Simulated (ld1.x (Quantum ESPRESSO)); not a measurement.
# Ranking TM semilocal potentials for Po (Z = 84)

All share these settings but for the change named:

```
Element                 : polonium (Po)
Generator               : ld1.x (Quantum ESPRESSO) 7.5
Type                    : norm-conserving Troullier–Martins (semilocal form)
Functional              : LDA (PZ)
Relativity              : scalar-relativistic
Frozen core             : [Xe] 4f14 5d10
Valence charge          : 6
Reference configuration : 6s2 6p4
Partial waves           : 6s (bound): rc 1.95 bohr; 6d channel at 0.4 Ry: rc 1.70 bohr; 6p (bound): rc 2.20 bohr
Local potential         : the p channel
Core correction         : none
```

Test errors are all-electron minus pseudo excitation energies from the reference, over 6s2 6p3; 6s2 6p2; 6s2 6p1; 6s1 6p4; 6s0 6p6; 6s2 6p0; 6s2 6p3.5. None of these files shows a bound ghost.

The base gives 223.0 meV.

Of 9 variants that were run, those that failed, showed a ghost or another fault, or gave nearly equal values are left out.

A variant can come out equal or close to the base, since the largest error may sit in a test that the change hardly touches while other tests move.

Q: Rank these variants by their largest absolute test error, smallest first.
A. wave 6p (bound): rc 2.20 bohr becomes 6p (bound): rc 2.96 bohr
B. functional PBE
C. core correction a·sin(br)/r model core inside 1.52 bohr
D. wave 6s (bound): rc 1.95 bohr becomes 6s (bound): rc 1.74 bohr

A: B (43.3 meV), A (94.8 meV), D (226.8 meV), C (403.7 meV).

Cost: 5 timed runs behind this needed 1.6 to 2 s of wall time each (median 1.9 s), on one thread (processor not recorded).
